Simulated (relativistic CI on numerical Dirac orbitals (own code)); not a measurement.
Line list: Forbidden lines, Db34+

These numbers are calculated, not measured: Dirac-Coulomb-Breit CI, separate exchange-only KLI orbitals for each configuration, model QED (radiative potential, 1s self-energy scaled to tabulated hydrogen-like ionisation energies), unscaled Slater integrals (own radial code, finite nucleus).

CI space (outside the closed core [Kr] 4d10 4f14): 5s2 5p6 5d3, 5s2 5p6 5d2 5f, 5s2 5p5 5d4, 5s2 5p6 5d2 5g, 5s2 5p6 5d2 6s, 5s 5p6 5d4, 5s2 5p6 5d 5f 6s, 5s2 5p6 5d2 6p, 5s 5p6 5d3 5f, 5s2 5p6 5d 6s 6p, 5s2 5p6 5d 5f2, 5s2 5p6 5f3, 5s2 5p6 5f2 5g, 5s2 5p6 5f2 6s, 5s2 5p6 5f2 6p, 5s2 5p6 5d 5g2, 5s2 5p6 5f 5g2, 5s2 5p6 5g3, 5s2 5p6 5g2 6s, 5s2 5p6 5g2 6p, 5s2 5p6 5d 6s2, 5s2 5p6 5f 6s2, 5s2 5p6 5g 6s2, 5s2 5p6 6s2 6p, 5p6 5d5, 5p5 5d6, 5s2 5p6 5d 5f 6p, 5s2 5p6 5f 5g 6p, 5s2 5p6 5f 6s 6p, 5s2 5p6 5f 6p2. Double excitations out of closed p, d and f shells are left out; levels of such configurations are missing from the list, as are those of other unlisted configurations, and high levels can miss mixing partners. These lack a partner that the ground configuration has and come out too high: 5s 5p6 5d3 5f.

```tsv
λ vac (nm)	Lower	Upper	Type	A (s⁻¹)	log gf
31.667	5s2 5p6 5d3 4F_5/2 [2]	5s2 5p6 5d3 2D_3/2 [16]	M1	2.85e+04	-5.77
35.703	5s2 5p6 5d3 4F_7/2 [8]	5s2 5p6 5d3 2D_5/2 [19]	M1	6.12e+04	-5.15
38.517	5s2 5p6 5d3 4P_3/2 [10]	5s2 5p6 5d3 2D_5/2 [19]	M1	1.18e+05	-4.80
40.014	5s2 5p6 5d3 4P_5/2 [12]	5s2 5p6 5d3 2D_5/2 [19]	M1	1.05e+05	-4.82
40.609	5s2 5p6 5d3 4F_5/2 [2]	5s2 5p6 5d3 4P_5/2 [12]	M1	1.89e+04	-5.55
40.892	5s2 5p6 5d3 2G_7/2 [5]	5s2 5p6 5d3 2F_7/2 [15]	M1	3.63e+04	-5.14
41.068	5s2 5p6 5d3 2H_9/2 [6]	5s2 5p6 5d3 2F_7/2 [15]	M1	2.87e+04	-5.24
41.194	5s2 5p6 5d3 2G_7/2 [5]	5s2 5p6 5d3 2D_5/2 [14]	M1	5.12e+04	-5.11
42.276	5s2 5p6 5d3 4F_5/2 [2]	5s2 5p6 5d3 4P_3/2 [10]	M1	8.62e+04	-5.03
42.415	5s2 5p6 5d3 4P_3/2 [10]	5s2 5p6 5d3 2P_3/2 [18]	M1	1.30e+05	-4.85
42.650	5s2 5p6 5d3 2D_5/2 [7]	5s2 5p6 5d3 2D_3/2 [16]	M1	1.05e+05	-4.94
42.791	5s2 5p6 5d3 4P_3/2 [3]	5s2 5p6 5d3 4P_5/2 [12]	M1	1.16e+05	-4.72
43.745	5s2 5p6 5d3 2P_1/2 [11]	5s2 5p6 5d3 2P_3/2 [18]	M1	8.53e+04	-5.01
43.810	5s2 5p6 5d3 4F_7/2 [8]	5s2 5p6 5d3 2G_9/2 [17]	M1	1.89e+05	-4.27
44.119	5s2 5p6 5d3 2D_5/2 [14]	5s2 5p6 5d3 2D_5/2 [19]	M1	5.96e+04	-4.98
44.165	5s2 5p6 5d3 2H_9/2 [6]	5s2 5p6 5d3 2H_11/2 [13]	M1	6.73e+04	-4.63
44.237	5s2 5p6 5d3 4P_5/2 [12]	5s2 5p6 5d3 2P_3/2 [18]	M1	1.11e+05	-4.89
44.364	5s2 5p5 5d4 4H°_13/2 [43]	5s2 5p5 5d4 4I°_15/2 [101]	M1	6.85e+04	-4.49
44.646	5s2 5p6 5d3 4P_3/2 [3]	5s2 5p6 5d3 4P_3/2 [10]	M1	1.99e+05	-4.62
45.829	5s2 5p6 5d3 4P_1/2 [4]	5s2 5p6 5d3 2P_1/2 [11]	M1	2.04e+05	-4.89
46.279	5s2 5p6 5d3 4F_5/2 [2]	5s2 5p6 5d3 4F_7/2 [8]	M1	2.36e+05	-4.22
46.597	5s2 5p6 5d3 4F_9/2 [9]	5s2 5p6 5d3 2G_9/2 [17]	M1	1.33e+05	-4.36
47.162	5s2 5p5 5d4 2K°_15/2 [50]	5s2 5p5 5d4 4I°_15/2 [101]	M1	7.18e+04	-4.42
48.243	5s2 5p6 5d3 4F_3/2 [1]	5s2 5p6 5d3 4P_3/2 [3]	M1	1.29e+05	-4.74
49.265	5s2 5p6 5d3 2G_7/2 [5]	5s2 5p6 5d3 4F_9/2 [9]	M1	6.26e+04	-4.64
49.522	5s2 5p6 5d3 2H_9/2 [6]	5s2 5p6 5d3 4F_9/2 [9]	M1	1.08e+05	-4.40
51.354	5s2 5p6 5d3 4F_3/2 [1]	5s2 5p6 5d3 4F_5/2 [2]	M1	1.66e+05	-4.40
52.818	5s2 5p6 5d3 2G_7/2 [5]	5s2 5p6 5d3 4F_7/2 [8]	M1	5.46e+04	-4.74
53.136	5s2 5p6 5d3 2D_5/2 [7]	5s2 5p6 5d3 2D_5/2 [14]	M1	5.01e+04	-4.90
60.629	5s2 5p6 5d3 2D_5/2 [7]	5s2 5p6 5d3 4P_5/2 [12]	M1	4.02e+04	-4.88
```

Terms are leading LS components. Brackets give the number of a level in order of energy, since labels repeat. The list gives strong lines, with weight on those to low levels, among the lowest 200 of 2447 levels, so that lines to higher ones, which can be the strongest, are missing. Levels whose partners in the same complex of configurations lie outside the list can be far off, and so can their lines. Rates are taken at the computed energies, electric ones in the length gauge.

At this charge energies of transitions that change n are usually good to better than 1 %, and those within a shell (Δn = 0) to a few per cent. Terms inside the open d or f shell come out 10 to 20 % too wide with unscaled integrals.

LS names give the leading component of a level, which can be under half, so a name can repeat, a term be missing and a line seem to break the LS rules.

Cost: the calculation behind this needed 5.1 s (wall time) on one thread of Intel Xeon Platinum 8259CL (Skylake/Cascade Lake). The host was shared with other jobs.
